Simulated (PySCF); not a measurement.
Ligand exchange on a metal centre used in film growth or etching (Mo NH2-CH3). Gas-phase values, no solvent. One relaxed conformer stands for each flexible species; it need not be the lowest.

Quantity: redistribution energy (mixed species minus the weighted end members), in kcal/mol.

A: 4 of 6 NH2 replaced by CH3: [Mo(NH2)2(CH3)4]
B: 1 of 6 NH2 replaced by CH3: [Mo(NH2)5(CH3)]
C: 3 of 6 NH2 replaced by CH3: [Mo(NH2)3(CH3)3]
D: 2 of 6 NH2 replaced by CH3: [Mo(NH2)4(CH3)2]

**Question.** Order them by redistribution energy (mixed species minus the weighted end members) (lowest first) at the level B3LYP/6-31G* (LANL2DZ on Mo) // BP86-D3(BJ)/def2-SVP (PySCF).

**Answer.** D (-4.52 kcal/mol), C (-4.16 kcal/mol), B (-0.98 kcal/mol), A (0.60 kcal/mol)
